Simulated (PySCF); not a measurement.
HO2, charge -1, singlet, geometry from GFN2-xTB (a state made from the parent by changing its charge) (in this run its highest filled SCF level lies above zero, so its values depend strongly on the basis, on diffuse functions most of all). Base run: SCAN/3-21G (PySCF).

Input for PySCF:
```python
from pyscf import gto, scf, dft

mol = gto.M(
    atom='''
O     0.699419   -0.352857    0.015692
O    -0.551087    0.393866   -0.018706
H    -1.186652   -0.328075    0.024114
''',
    basis='3-21g',
    charge=-1,
    spin=0,
    verbose=4,
)

mf = dft.RKS(mol)
mf.xc = 'scan'
mf.kernel()
mf.analyze()
```

Each row names what was changed in the base input (with any setting that the change needs).

```csv
change,ΔE vs base (mEh),grid points,electrons on the grid
base,0.000,37976,18.00000
grids.level = 5,-0.928,109496,18.00000
grids.level = 4,-0.820,72232,18.00000
grids.prune = dft.gen_grid.sg1_prune,-0.102,17104,17.99998
grids.level = 0,37.402,2792,17.99761
grids.radi_method = delley,-0.872,40640,18.00000
grids.prune = off,0.009,60400,18.00000
grids.radi_method = gauss_chebyshev,0.171,37432,18.00000
"grids.atom_grid = (30, 110)",-11.578,7368,18.00009
grids.level = 7,-0.942,223608,18.00000
grids.prune = dft.gen_grid.treutler_prune,0.042,33080,18.00000
```
